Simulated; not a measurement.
All-electron atom: Og in [Rn] 5f14 6d10 7s2 7p6 (a chosen configuration; the ground configuration is not known). Method: scalar-relativistic Kohn-Sham, PBE, spin-unpolarised, spherical densities, finite nucleus; Fermi nuclear charge, rms radius 6.14 fm (estimated from 0.836 A^(1/3) + 0.57 fm); hard spherical wall at 2.5 bohr; computed with a radial shooting solver on a logarithmic mesh with Libxc functionals.

Normalised radial functions P(r) = r R(r), r in bohr:

```
   r/bohr * 5d, o 5f, + 7d (the largest magnitude, 1.59, reaches the edge; | marks zero, & curves that meet)
 0.001682                             &
  0.00255                             &
 0.003865                             &
 0.005813                             &
 0.008811                             &
  0.01336                             o&
  0.02009                             o+ *
  0.03045                             |o +  *
  0.04616                             | o  +     *
  0.06941                             |    &      *
   0.1052                             |+*        o
   0.1595               *       +     |             o
   0.2399                  *      +   |     o
   0.3636               o             |       +       *
   0.5512     o                       |   +                      *
   0.8289             o  +            |           *
    1.256                        &    | *
    1.905                            o*                 +
```

5d: eigenvalue -345.36 eV, 2 radial nodes at r = 0.112, 0.290 bohr, <r> = 0.537 bohr, 90 % of the charge inside 0.770 bohr. 5f: eigenvalue -109.33 eV, 1 radial node at r = 0.276 bohr, <r> = 0.616 bohr, 90 % of the charge inside 0.918 bohr. 7d (empty): eigenvalue 102.90 eV, 4 radial nodes at r = 0.110, 0.275, 0.607, 1.36 bohr, <r> = 1.54 bohr, 90 % of the charge inside 2.15 bohr.

Run time: the calculation behind this took 0.2 s (wall time) on one thread (processor not recorded).
